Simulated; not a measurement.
Trial structure: [BH2]+, start shape: bent 120.

```xyz
3

B      0.0000     0.0000    -0.3712
H      0.9645     0.0000     0.1856
H     -0.9645     0.0000     0.1856
```
Charge +1, spin multiplicity 1.

What does the optimisation end at, by frozen-core CCSD(T)/def2-TZVP, restricted?

After 6 energy evaluations the energy has fallen by 32.5 kcal/mol and the intended bonds are there, in a shape that is linear. The end point (D∞h): minimum.

Final geometry:
Bonds (Å): B1–H2 1.177, B1–H3 1.177; angles (°): H2–B1–H3 180.0.

Bonds are judged by distance (1.2 times the sum of covalent radii, 1.32 for bridging hydrogen, 1.5 where pieces are held stiffly; atoms across a flat four-ring of two O, N, S or halogen bridges, and doubly bridged s-block atoms, are not joined).
